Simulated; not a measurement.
Reactions of BGaH₆SSi (`[SiH3]B[S][GaH2]`).

Program: an electronic-structure code. Geometries: PBE0-D4/def2-TZVP. ΔE: electronic, gas phase. CCSD(T)/CBS is the MP2 limit (def2-TZVPP, def2-QZVPP) plus CCSD(T) − MP2 in def2-TZVPP, frozen cores. This one scheme is used for every species, atoms too. For atomizations the MP2-based limit and the directly extrapolated one differ by several kJ/mol either way, and by 10 to 25 for some Ge, Se and Sn compounds, so smaller differences from it don't rank the levels. DFT in def2-TZVPP. No spin–orbit coupling; open shells (•) take unrestricted orbitals. Spin–orbit coupling would lower the free atoms: a little for B, S, Si; clearly for Ga. def2 core potentials past Kr. For Ga, Sb, Se outer-core shells are correlated without core-valence functions, so the limit isn't a true one: a few kJ/mol of doubt a bond, and 10 to 20 or more in all where bonds break to atoms. Scalar relativity is left out up to krypton. One conformer a species, not always the lowest. Close contacts that the SMILES don't draw, and that count in the energies: H···Ga 1.98 Å in `[SiH3]B[S][GaH2]`; Ga···O 2.21 Å in `OB[NH][GaH2]`.

| reaction | ωB97M-V (eV) | ωB97X-V (eV) | HF/CBS(def2) (eV) |
| --- | --- | --- | --- |
| `[SiH3]B[S][GaH2]` + `O[SiH3]` → `[SiH3]BO[SiH3]` + `[SH][GaH2]` | -0.45 | -0.48 | -0.86 |
| `[SiH3]B[S][GaH2]` + `C[SeH]` → `C[Se]B[SiH3]` + `[SH][GaH2]` | -0.14 | -0.16 | -0.30 |
| `[SiH3]B[S][GaH2]` + `CNC` → `C[N](C)[GaH2]` + `[SiH3]BS` | 0.39 | 0.36 | 0.31 |
| `[SiH3]B[S][GaH2]` → B• + Ga• + 6 H• + S• + Si• | 30.08 | 30.30 | 22.70 |
| `[SiH3]B[S][GaH2]` + `[CH3][SbH][OH]` → `[CH3][Sb]([OH])[GaH2]` + `[SiH3]BS` | 0.46 | 0.46 | 0.34 |
| `[SiH3]B[S][GaH2]` + `[SiH3]P` → `P[SiH2][GaH2]` + `[SiH3]BS` | 0.78 | 0.75 | 0.66 |
| `[SiH3]B[S][GaH2]` + `NBO` → `OB[NH][GaH2]` + `[SiH3]BS` | 0.55 | 0.52 | 0.40 |
| `[SiH3]B[S][GaH2]` + `F[SiH2]N[SiH3]` → `F[SiH2][N]([SiH3])[GaH2]` + `[SiH3]BS` | 0.32 | 0.29 | 0.18 |
| `[SiH3]B[S][GaH2]` + `[NH2][Zn][OH]` → `[OH][Zn][NH]B[SiH3]` + `[SH][GaH2]` | -0.72 | -0.71 | -0.94 |
| `[SiH3]B[S][GaH2]` + `[SiH3]S` → `[SiH3]BS[SiH3]` + `[SH][GaH2]` | -0.06 | -0.08 | -0.26 |

Q: Give the CCSD(T)/CBS values in the same order. (Estimate.)

A: The calculation gave: -0.38, -0.17, 0.37, 30.04, 0.49, 0.82, 0.58, 0.31, -0.63, -0.03 eV.

Largest T1 diagnostic: 0.017, for `[OH][Zn][NH]B[SiH3]`.

Wall times of runs on species here (5 to 12 atoms): PBE0-D4/def2-TZVPP single point (21 runs), 1 to 13 s each on 2 to 4 threads, plus one NVIDIA H100 GPU for one of the runs; wB97M-V/def2-TZVPP single point (21 runs), 3.9 to 28 s each on 2 to 4 threads, plus one NVIDIA H100 GPU for one of the runs; MP2/def2-QZVPP single point (15 runs), 4.3 to 32 s each on 2 to 4 threads, plus one NVIDIA H100 GPU for one of the runs; PBE0-D4/def2-TZVP vibrational analysis (20 runs), 22 s to 5.6 min each on 2 to 4 threads, plus one NVIDIA H100 GPU for one of the runs. They ran on various AMD EPYC and Arm Neoverse processors (where recorded). Some hosts and some GPUs were shared, and the program was a development build.
